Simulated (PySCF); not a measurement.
Removing the step error of a finite difference

System: C$_{3}$H$_{5}$BCl$_{2}$, singlet, at a GFN2-xTB geometry, atoms displaced at random by about 0.03 Å a coordinate. Level: HF/STO-3G, gradient run with PySCF. Sums are taken with unrounded values, so a last digit can differ.

Central differences of the energy along y of atom 7 gave a gradient component of -0.009437 Eh/bohr at step 0.05 and -0.008690 Eh/bohr at step 0.2 (atomic units).

Task: Extrapolate to zero step.

Result: The leading error of a symmetric difference goes as h², so A(h) = A0 + c h². Then c = (-0.008690 - (-0.009437))/(0.2² - 0.05²) = 0.0199 (atomic units) and A0 = -0.009437 - c × 0.05² = -0.009486 Eh/bohr. The analytic value from the same program and level is -0.009487 Eh/bohr: the smaller step missed it by 0.000050, the extrapolation by 0.000001.
